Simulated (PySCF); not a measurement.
CH₅ClGe (SMILES [CH3][GeH2][Cl]), singlet, at a GFN2-xTB geometry; PBE0/6-31G, IEF-PCM(2-propanol) run with PySCF.

Here is a job for PySCF.
```python
from pyscf import gto, scf, dft, solvent

mol = gto.M(
    atom='''
Ge   -0.011316    0.514277    0.202066
C    -1.931861    0.071769    0.190659
Cl    1.060266   -1.137245   -0.533968
H     0.322362    1.696816   -0.678647
H     0.513191    0.810147    1.588698
H    -2.119883   -0.799283    0.814207
H    -2.529413    0.897860    0.564003
H    -2.257498   -0.159866   -0.820875
''',
    basis='6-31g',
    charge=0,
    spin=0,
    verbose=4,
)

mf = dft.RKS(mol)
mf.xc = 'pbe0'
mf = mf.PCM()
mf.with_solvent.method = 'IEF-PCM'
mf.with_solvent.eps = 19.264
mf.kernel()
```

Output, abridged:

```
PySCF version 2.14.0

[INPUT] verbose = 4
[INPUT] num. atoms = 8
[INPUT] num. electrons = 60
[INPUT] charge = 0
[INPUT] spin (= nelec alpha-beta = 2S) = 0
[INPUT] symmetry False subgroup None
[INPUT] Mole.unit = angstrom
[INPUT] Symbol           X                Y                Z      unit          X                Y                Z       unit  Magmom
[INPUT]  1 Ge    -0.011316000000   0.514277000000   0.202066000000 AA   -0.021384140826   0.971842682163   0.381849399086 Bohr   0.0
[INPUT]  2 C     -1.931861000000   0.071769000000   0.190659000000 AA   -3.650688200728   0.135623754234   0.360293293183 Bohr   0.0
[INPUT]  3 Cl     1.060266000000  -1.137245000000  -0.533968000000 AA    2.003612359188  -2.149081586531  -1.009053279282 Bohr   0.0
[INPUT]  4 H      0.322362000000   1.696816000000  -0.678647000000 AA    0.609175892967   3.206517523780  -1.282456965258 Bohr   0.0
[INPUT]  5 H      0.513191000000   0.810147000000   1.588698000000 AA    0.969790439592   1.530955950638   3.002204114644 Bohr   0.0
[INPUT]  6 H     -2.119883000000  -0.799283000000   0.814207000000 AA   -4.005998286121  -1.510425966021   1.538628238704 Bohr   0.0
[INPUT]  7 H     -2.529413000000   0.897860000000   0.564003000000 AA   -4.779897825914   1.696709498202   1.065811203433 Bohr   0.0
[INPUT]  8 H     -2.257498000000  -0.159866000000  -0.820875000000 AA   -4.266052946753  -0.302102956630  -1.551228932502 Bohr   0.0

nuclear repulsion = 273.485702388766
number of shells = 33
number of NR pGTOs = 178
number of NR cGTOs = 59
basis = 6-31g
ecp = {}

******** <class 'pyscf.solvent._attach_solvent.PCMRKS'> ********
method = PCMRKS
initial guess = minao
damping factor = 0
level_shift factor = 0
DIIS = <class 'pyscf.scf.diis.CDIIS'>
diis_start_cycle = 1
diis_space = 8
diis_damp = 0
SCF conv_tol = 1e-09
SCF conv_tol_grad = None
SCF max_cycles = 50
direct_scf = True
direct_scf_tol = 1e-13
XC library pyscf.dft.libxc version 7.1.2
    S. Lehtola, C. Steigemann, M. J. T. Oliveira, and M. A. L. Marques,  SoftwareX 7, 1–5 (2018)
XC functionals = pbe0
    C. Adamo and V. Barone,  J. Chem. Phys. 110, 6158 (1999)
    M. Ernzerhof and G. E. Scuseria,  J. Chem. Phys. 110, 5029 (1999)
radial grids:
    Treutler-Ahlrichs [JCP 102, 346 (1995); DOI:10.1063/1.469408] (M4) radial grids

becke partition: Becke, JCP 88, 2547 (1988); DOI:10.1063/1.454033
pruning grids: <function nwchem_prune>
grids dens level: 3
symmetrized grids: False
atomic radii adjust function: <function treutler_atomic_radii_adjust>
small_rho_cutoff = 0
******** <class 'pyscf.solvent.pcm.PCM'> (In testing) ********

WARN: PCM is an experimental feature. It is still in testing.
Features and APIs may be changed in the future.

lebedev_order = 29 (302 grids per sphere)
eps = 19.264
frozen = False
Set gradient conv threshold to 3.16228e-05
Initial guess from minao.
tot grids = 102680
PCM E_diel = -0.00047826777827057
Solvent Energy = -0.00047826777827057
init E= -2576.94676559217
  HOMO = -0.327591998155814  LUMO = -0.0138432689020438  gap/eV = 8.53754
PCM E_diel = -0.00789911454817616
Solvent Energy = -0.00789911454817616
cycle= 1 E= -2577.45620834978  delta_E= -0.509  |g|= 0.335  |ddm|= 2.45
  HOMO = -0.278045862240967  LUMO = 0.011909920215333  gap/eV = 7.89010
PCM E_diel = -0.00426229326149808
Solvent Energy = -0.00426229326149808
cycle= 2 E= -2577.455120289  delta_E= 0.00109  |g|= 0.358  |ddm|= 0.863
  HOMO = -0.314349781644365  LUMO = 0.00924156586529667  gap/eV = 8.80537
PCM E_diel = -0.00542420171647985
Solvent Energy = -0.00542420171647985
cycle= 3 E= -2577.49112515532  delta_E= -0.036  |g|= 0.0274  |ddm|= 0.404
  HOMO = -0.314388687598998  LUMO = 0.0102391932555457  gap/eV = 8.83357
PCM E_diel = -0.00568229518007545
Solvent Energy = -0.00568229518007545
cycle= 4 E= -2577.49126229846  delta_E= -0.000137  |g|= 0.00744  |ddm|= 0.038
  HOMO = -0.313772789686034  LUMO = 0.0108205538184909  gap/eV = 8.83263
PCM E_diel = -0.00559597958310923
Solvent Energy = -0.00559597958310923
cycle= 5 E= -2577.49127761043  delta_E= -1.53e-05  |g|= 0.00227  |ddm|= 0.0125
  HOMO = -0.313899638181036  LUMO = 0.01069997156229  gap/eV = 8.83281
PCM E_diel = -0.00561555683338476
Solvent Energy = -0.00561555683338476
cycle= 6 E= -2577.49127892735  delta_E= -1.32e-06  |g|= 0.000365  |ddm|= 0.00279
  HOMO = -0.31393311337773  LUMO = 0.0106705999153336  gap/eV = 8.83292
PCM E_diel = -0.00561509231131258
Solvent Energy = -0.00561509231131258
cycle= 7 E= -2577.49127895148  delta_E= -2.41e-08  |g|= 7.76e-05  |ddm|= 0.000468
  HOMO = -0.313919654896477  LUMO = 0.0106841015592534  gap/eV = 8.83292
PCM E_diel = -0.00561508065842242
Solvent Energy = -0.00561508065842242
cycle= 8 E= -2577.491278953  delta_E= -1.51e-09  |g|= 6.01e-06  |ddm|= 0.000131
  HOMO = -0.313920317609775  LUMO = 0.010682988032928  gap/eV = 8.83291
PCM E_diel = -0.00561506498506216
Solvent Energy = -0.00561506498506216
cycle= 9 E= -2577.49127895298  delta_E= 1.32e-11  |g|= 5.29e-07  |ddm|= 1.47e-05
  HOMO = -0.313920280938462  LUMO = 0.0106830766646149  gap/eV = 8.83291
PCM E_diel = -0.0056150765972952
Solvent Energy = -0.0056150765972952
Extra cycle  E= -2577.49127895301  delta_E= -2.36e-11  |g|= 3.51e-07  |ddm|= 1.58e-06
converged SCF energy = -2577.49127895301
```
